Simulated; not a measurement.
Reactions of CH6Cl2Si2, SMILES `[SiH3]C[SiH](Cl)Cl`.

Calculated with an electronic-structure code (gas phase, PBE0-D4/def2-TZVP geometries, no zero-point term in ΔE). CCSD(T)/CBS is the MP2 limit (def2-TZVPP, def2-QZVPP) plus CCSD(T) − MP2 in def2-TZVPP, frozen cores. This one scheme is used for every species. Functionals use def2-TZVPP. For As outer-core shells are correlated without core-valence functions, which leaves a few kJ/mol of doubt a bond. Scalar relativity is left out up to krypton. One conformer a species, not always the lowest.

```csv
reaction,r2SCAN-D4 (kJ/mol)
`[SiH3]C[SiH](Cl)Cl` + `CS[Si]O` → `CS[Si]O[SiH3]` + `C[SiH](Cl)Cl`,-88
`[SiH3]C[SiH](Cl)Cl` + `B[AsH2]` → `B[AsH]C[SiH3]` + `Cl[SiH2]Cl`,50
`[SiH3]C[SiH](Cl)Cl` + `C[SiH2]F` → `F[SiH2]CC[SiH3]` + `Cl[SiH2]Cl`,89
`[SiH3]C[SiH](Cl)Cl` + H₂ → `Cl[SiH2]Cl` + `C[SiH3]`,0
`[SiH3]C[SiH](Cl)Cl` + `N[SiH](O)O` → `O[SiH](O)N[SiH](Cl)Cl` + `C[SiH3]`,-62
`[SiH3]C[SiH](Cl)Cl` + NH₃ → `N[SiH](Cl)Cl` + `C[SiH3]`,-52
`[SiH3]C[SiH](Cl)Cl` + `CCB(O)O` → `CCB(O)O[SiH3]` + `C[SiH](Cl)Cl`,-84
`[SiH3]C[SiH](Cl)Cl` + `C[SiH](O)O` → `O[SiH](O)C[SiH](Cl)Cl` + `C[SiH3]`,-12
`[SiH3]C[SiH](Cl)Cl` + `C=C[SiH2]N` → `C=C[SiH2]N[SiH3]` + `C[SiH](Cl)Cl`,-52
`[SiH3]C[SiH](Cl)Cl` + `NC(O)(F)F` → `NC(F)(F)O[SiH3]` + `C[SiH](Cl)Cl`,-82
```

(1) Give the CCSD(T)/CBS values in the same order. (An estimate is asked.)

Largest T1 diagnostic: 0.014, for `CS[Si]O[SiH3]`.

## Answers

(1) Computed: -89, 45, 85, 0, -60, -48, -85, -10, -54, -81 kJ/mol.

Wall times of runs on species here (2 to 15 atoms): PBE0-D4/def2-TZVPP single point (23 runs), 0.05 to 22 s each on 2 to 4 threads, plus one NVIDIA H100 GPU for 3 of the runs; PBE0-D4/def2-TZVP vibrational analysis (17 runs), 0.15 s to 5.3 min each on 2 to 4 threads. They ran on various AMD EPYC, Arm Neoverse and Intel Xeon processors (where recorded). Some hosts and some GPUs were shared with other jobs. The program was a development build.
